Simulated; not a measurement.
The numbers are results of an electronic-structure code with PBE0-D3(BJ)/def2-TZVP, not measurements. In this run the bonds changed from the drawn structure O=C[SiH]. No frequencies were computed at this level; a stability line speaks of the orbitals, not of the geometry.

Input:
```yaml
crystal:
  periodic: [false, false, false]
  atoms:
    - { symbol: O, position_ang: [-1.351975, -0.951027, -0.135679] }
    - { symbol: C, position_ang: [-0.616044, -0.002415, 0.042444] }
    - { symbol: Si, position_ang: [1.15821, -0.116286, 0.722218] }
    - { symbol: H, position_ang: [-1.046988, 1.028157, -0.049301] }
    - { symbol: H, position_ang: [1.856797, 0.041571, -0.579682] }
basis:
  gaussian: { orbitals: def2-tzvp }
hamiltonian:
  xc: pbe0
  dispersion: d3bj
relax:
  max_steps: 150
```

Output:

```
Functional definition: PBE0
687 factors; their error is unknown
mean field evaluation 1: about -10979.0751 eV, gradient 5.4e1 eV
mean field evaluation 2: about -10908.4492 eV, gradient 1.5e2 eV
mean field evaluation 4: about -10985.2416 eV, gradient 1.7e1 eV
mean field evaluation 8: about -10985.8803 eV, gradient 1.6e-1 eV
mean field evaluation 16: about -10985.9171 eV, gradient 2.3e-4 eV
mean field -10985.91712952 eV, -403.7250079876 hartree, gradient 1.0e-5 eV, S^2 0.000000; 0 other end points of the search recorded, 0 dependent functions left out
reference -10985.91715383 eV, -403.7250088812 hartree; 15, 15 occupied and 96, 96 virtual orbitals, 687 factors
relax step   1: F+E_penalty+E_count = -10985.98936145 eV  Δ(F+E_penalty+E_count) = +0.000e0 eV  max|allowed force component| = 8.224e-1 eV/Å  Δτ_max = 0.0000 Å  (30 SCF iters, accepted)
these checks for a lower state are left out or cut short: starts, cluster_reference, orbital_swaps, neighbouring_geometries, increment
687 factors; their error is unknown
mean field -10985.87252103 eV, -403.7233686562 hartree, gradient 9.9e-6 eV, S^2 0.000000; 0 other end points of the search recorded, 0 dependent functions left out
reference -10985.87254545 eV, -403.7233695535 hartree; 15, 15 occupied and 96, 96 virtual orbitals, 687 factors
relax step   2: F+E_penalty+E_count = -10985.94514603 eV  Δ(F+E_penalty+E_count) = +4.422e-2 eV  max|allowed force component| = 1.983e0 eV/Å  Δτ_max = 0.1200 Å  (37 SCF iters, rejected (line search))
these checks for a lower state are left out or cut short: starts, cluster_reference, orbital_swaps, neighbouring_geometries, increment
687 factors; their error is unknown
mean field evaluation 32: about -10985.9481 eV, gradient 3.5e-3 eV
mean field -10985.94814918 eV, -403.7261479394 hartree, gradient 1.1e-5 eV, S^2 0.000000; 0 other end points of the search recorded, 0 dependent functions left out
reference -10985.94817349 eV, -403.7261488326 hartree; 15, 15 occupied and 96, 96 virtual orbitals, 687 factors
relax step   3: F+E_penalty+E_count = -10986.02057177 eV  Δ(F+E_penalty+E_count) = -3.121e-2 eV  max|allowed force component| = 5.909e-1 eV/Å  Δτ_max = 0.0586 Å  (33 SCF iters, accepted)
these checks for a lower state are left out or cut short: starts, cluster_reference, orbital_swaps, neighbouring_geometries, increment
687 factors; their error is unknown
mean field -10985.97621695 eV, -403.7271794108 hartree, gradient 1.6e-5 eV, S^2 0.000000; 0 other end points of the search recorded, 0 dependent functions left out
reference -10985.97624139 eV, -403.7271803090 hartree; 15, 15 occupied and 96, 96 virtual orbitals, 687 factors
relax step   4: F+E_penalty+E_count = -10986.04903186 eV  Δ(F+E_penalty+E_count) = -2.846e-2 eV  max|allowed force component| = 5.659e-1 eV/Å  Δτ_max = 0.1000 Å  (31 SCF iters, accepted)
these checks for a lower state are left out or cut short: starts, cluster_reference, orbital_swaps, neighbouring_geometries, increment
687 factors; their error is unknown
mean field -10985.98362634 eV, -403.7274517008 hartree, gradient 1.2e-5 eV, S^2 0.000000; 0 other end points of the search recorded, 0 dependent functions left out
reference -10985.98365083 eV, -403.7274526010 hartree; 15, 15 occupied and 96, 96 virtual orbitals, 687 factors
relax step   5: F+E_penalty+E_count = -10986.05645183 eV  Δ(F+E_penalty+E_count) = -7.420e-3 eV  max|allowed force component| = 4.642e-1 eV/Å  Δτ_max = 0.0113 Å  (32 SCF iters, accepted)
these checks for a lower state are left out or cut short: starts, cluster_reference, orbital_swaps, neighbouring_geometries, increment
687 factors; their error is unknown
mean field -10986.08003313 eV, -403.7309945850 hartree, gradient 1.9e-5 eV, S^2 0.000000; 0 other end points of the search recorded, 0 dependent functions left out
reference -10986.08005789 eV, -403.7309954951 hartree; 15, 15 occupied and 96, 96 virtual orbitals, 687 factors
relax step   6: F+E_penalty+E_count = -10986.15290759 eV  Δ(F+E_penalty+E_count) = -9.646e-2 eV  max|allowed force component| = 1.069e0 eV/Å  Δτ_max = 0.1953 Å  (36 SCF iters, accepted)
these checks for a lower state are left out or cut short: starts, cluster_reference, orbital_swaps, neighbouring_geometries, increment
687 factors; their error is unknown
mean field evaluation 64: about -10986.0033 eV, gradient 1.5e-5 eV
mean field -10986.00329319 eV, -403.7281744443 hartree, gradient 1.5e-5 eV, S^2 0.000000; 0 other end points of the search recorded, 0 dependent functions left out
reference -10986.00331736 eV, -403.7281753325 hartree; 15, 15 occupied and 96, 96 virtual orbitals, 687 factors
relax step   7: F+E_penalty+E_count = -10986.07467311 eV  Δ(F+E_penalty+E_count) = +7.823e-2 eV  max|allowed force component| = 3.641e0 eV/Å  Δτ_max = 0.1959 Å  (36 SCF iters, rejected (line search))
these checks for a lower state are left out or cut short: starts, cluster_reference, orbital_swaps, neighbouring_geometries, increment
687 factors; their error is unknown
mean field -10986.12550371 eV, -403.7326655979 hartree, gradient 1.4e-5 eV, S^2 0.000000; 0 other end points of the search recorded, 0 dependent functions left out
reference -10986.12552823 eV, -403.7326664993 hartree; 15, 15 occupied and 96, 96 virtual orbitals, 687 factors
relax step   8: F+E_penalty+E_count = -10986.19817989 eV  Δ(F+E_penalty+E_count) = -4.527e-2 eV  max|allowed force component| = 1.137e0 eV/Å  Δτ_max = 0.0876 Å  (31 SCF iters, accepted)
these checks for a lower state are left out or cut short: starts, cluster_reference, orbital_swaps, neighbouring_geometries, increment
687 factors; their error is unknown
mean field -10986.19602435 eV, -403.7352571836 hartree, gradient 1.4e-5 eV, S^2 0.000000; 0 other end points of the search recorded, 0 dependent functions left out
reference -10986.19604837 eV, -403.7352580665 hartree; 15, 15 occupied and 96, 96 virtual orbitals, 687 factors
relax step   9: F+E_penalty+E_count = -10986.26758165 eV  Δ(F+E_penalty+E_count) = -6.940e-2 eV  max|allowed force component| = 8.830e-1 eV/Å  Δτ_max = 0.0967 Å  (38 SCF iters, accepted)
these checks for a lower state are left out or cut short: starts, cluster_reference, orbital_swaps, neighbouring_geometries, increment
687 factors; their error is unknown
mean field -10986.20198814 eV, -403.7354763491 hartree, gradient 1.6e-5 eV, S^2 0.000000; 0 other end points of the search recorded, 0 dependent functions left out
reference -10986.20201189 eV, -403.7354772217 hartree; 15, 15 occupied and 96, 96 virtual orbitals, 687 factors
relax step  10: F+E_penalty+E_count = -10986.27142750 eV  Δ(F+E_penalty+E_count) = -3.846e-3 eV  max|allowed force component| = 1.297e0 eV/Å  Δτ_max = 0.1443 Å  (37 SCF iters, accepted)
these checks for a lower state are left out or cut short: starts, cluster_reference, orbital_swaps, neighbouring_geometries, increment
687 factors; their error is unknown
mean field -10986.26044268 eV, -403.7376245137 hartree, gradient 1.8e-5 eV, S^2 0.000000; 0 other end points of the search recorded, 0 dependent functions left out
reference -10986.26046621 eV, -403.7376253783 hartree; 15, 15 occupied and 96, 96 virtual orbitals, 687 factors
relax step  11: F+E_penalty+E_count = -10986.32992997 eV  Δ(F+E_penalty+E_count) = -5.850e-2 eV  max|allowed force component| = 5.977e-1 eV/Å  Δτ_max = 0.0972 Å  (31 SCF iters, accepted)
these checks for a lower state are left out or cut short: starts, cluster_reference, orbital_swaps, neighbouring_geometries, increment
687 factors; their error is unknown
mean field evaluation 96: about -10986.2252 eV, gradient 5.5e-2 eV
mean field -10986.25888235 eV, -403.7375671728 hartree, gradient 1.6e-5 eV, S^2 0.000000; 0 other end points of the search recorded, 0 dependent functions left out
reference -10986.25890585 eV, -403.7375680363 hartree; 15, 15 occupied and 96, 96 virtual orbitals, 687 factors
relax step  12: F+E_penalty+E_count = -10986.32844997 eV  Δ(F+E_penalty+E_count) = +1.480e-3 eV  max|allowed force component| = 6.016e-1 eV/Å  Δτ_max = 0.0565 Å  (32 SCF iters, rejected (line search))
these checks for a lower state are left out or cut short: starts, cluster_reference, orbital_swaps, neighbouring_geometries, increment
687 factors; their error is unknown
mean field -10986.27796212 eV, -403.7382683412 hartree, gradient 1.7e-5 eV, S^2 0.000000; 0 other end points of the search recorded, 0 dependent functions left out
reference -10986.27798562 eV, -403.7382692050 hartree; 15, 15 occupied and 96, 96 virtual orbitals, 687 factors
relax step  13: F+E_penalty+E_count = -10986.34756735 eV  Δ(F+E_penalty+E_count) = -1.764e-2 eV  max|allowed force component| = 1.153e-1 eV/Å  Δτ_max = 0.0280 Å  (32 SCF iters, accepted)
these checks for a lower state are left out or cut short: starts, cluster_reference, orbital_swaps, neighbouring_geometries, increment
687 factors; their error is unknown
mean field -10986.27856874 eV, -403.7382906341 hartree, gradient 1.6e-5 eV, S^2 0.000000; 0 other end points of the search recorded, 0 dependent functions left out
reference -10986.27859225 eV, -403.7382914981 hartree; 15, 15 occupied and 96, 96 virtual orbitals, 687 factors
relax step  14: F+E_penalty+E_count = -10986.34815768 eV  Δ(F+E_penalty+E_count) = -5.903e-4 eV  max|allowed force component| = 3.858e-2 eV/Å  Δτ_max = 0.0123 Å  (34 SCF iters, accepted)
these checks for a lower state are left out or cut short: starts, cluster_reference, orbital_swaps, neighbouring_geometries, increment
687 factors; their error is unknown
mean field -10986.27860685 eV, -403.7382920347 hartree, gradient 1.5e-5 eV, S^2 0.000000; 0 other end points of the search recorded, 0 dependent functions left out
reference -10986.27863036 eV, -403.7382928986 hartree; 15, 15 occupied and 96, 96 virtual orbitals, 687 factors
relax step  15: F+E_penalty+E_count = -10986.34820007 eV  Δ(F+E_penalty+E_count) = -4.240e-5 eV  max|allowed force component| = 1.305e-2 eV/Å  Δτ_max = 0.0012 Å  (34 SCF iters, accepted)
these checks for a lower state are left out or cut short: starts, cluster_reference, orbital_swaps, neighbouring_geometries, increment
687 factors; their error is unknown
mean field evaluation 128: about -10986.2786 eV, gradient 1.5e-5 eV
mean field -10986.27860103 eV, -403.7382918209 hartree, gradient 1.6e-5 eV, S^2 0.000000; 0 other end points of the search recorded, 0 dependent functions left out
reference -10986.27862454 eV, -403.7382926848 hartree; 15, 15 occupied and 96, 96 virtual orbitals, 687 factors
relax step  16: F+E_penalty+E_count = -10986.34820090 eV  Δ(F+E_penalty+E_count) = -8.250e-7 eV  max|allowed force component| = 6.761e-3 eV/Å  Δτ_max = 0.0014 Å  (34 SCF iters, accepted)
687 factors; their error is unknown
mean field -10986.27860103 eV, -403.7382918209 hartree, gradient 1.6e-5 eV, S^2 0.000000; 1 other end points of the search recorded, 0 dependent functions left out
reference -10986.27862454 eV, -403.7382926849 hartree; 15, 15 occupied and 96, 96 virtual orbitals, 687 factors
Total energy: -10986.34822441 eV, -403.7408504327 hartree
Atom 0 at    -0.774851    -0.899015    -0.108325 Å, force     0.006003     0.004682    -0.000999 eV/Å
Atom 1 at    -0.580226     0.302391     0.109863 Å, force    -0.005081    -0.006761     0.001653 eV/Å
Atom 2 at     1.037649    -0.359070     0.751486 Å, force    -0.001561     0.002259     0.000161 eV/Å
Atom 3 at    -1.351300     1.047117    -0.138448 Å, force     0.002166     0.002087     0.000121 eV/Å
Atom 4 at     1.668728    -0.091423    -0.614576 Å, force    -0.001527    -0.002267    -0.000936 eV/Å
Dipole moment:    -0.163983     0.366860    -0.056310 e Å
```

Cost: roughly 27 core-seconds.
